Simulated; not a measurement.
The numbers below are computed, except where a source is named.
Species: the seaborgium ion Sg2+. Configuration: [Rn] 5f13 6d3 7s2 (not the ground configuration).

Code: a radial shooting solver on a logarithmic mesh with Libxc functionals. Model: scalar-relativistic Kohn-Sham, r2SCAN, spin-unpolarised, spherical densities, finite nucleus; meta-GGA in the generalised Kohn-Sham scheme; Fermi nuclear charge, rms radius 5.97 fm (estimated from 0.836 A^(1/3) + 0.57 fm).

Energy parts (eV):
part                       energy
total                 -1100901.52
kinetic                1394863.91
electron-nucleus      -2875579.00
Hartree                 396488.86
exchange-correlation    -16675.30

Orbitals (lengths in bohr, moments of r in powers of bohr):
| orbital | occ. | eigenvalue (eV) | <r^2> | <1/r> |
|---|---|---|---|---|
| 1s | 2 | -165898.3 | 0.0001702 | 163.2 |
| 2s | 2 | -32948.95 | 0.002492 | 38.58 |
| 2p | 6 | -25684.41 | 0.002455 | 29.10 |
| 3s | 2 | -8725.577 | 0.01607 | 13.95 |
| 3p | 6 | -6764.768 | 0.01853 | 11.36 |
| 3d | 10 | -5426.832 | 0.01570 | 10.31 |
| 4s | 2 | -2437.294 | 0.07220 | 6.107 |
| 4p | 6 | -1799.689 | 0.08850 | 5.124 |
| 4d | 10 | -1287.399 | 0.09556 | 4.601 |
| 4f | 14 | -790.8429 | 0.08821 | 4.249 |
| 5s | 2 | -613.3094 | 0.2877 | 2.848 |
| 5p | 6 | -406.2186 | 0.3767 | 2.384 |
| 5d | 10 | -224.4905 | 0.4935 | 2.026 |
| 5f | 13 | -56.6732 | 0.8378 | 1.549 |
| 6s | 2 | -117.0384 | 1.282 | 1.258 |
| 6p | 6 | -64.5169 | 2.003 | 0.9751 |
| 6d | 3 | -22.9764 | 4.328 | 0.6564 |
| 7s | 2 | -23.4840 | 7.376 | 0.4925 |

The highest occupied level is 6d at -22.976 eV. The density falls to 0.001 e/bohr^3 at r = 4.15 bohr.

Time and hardware: the calculation behind this needed 0.29 s of wall time on one thread (processor not recorded).
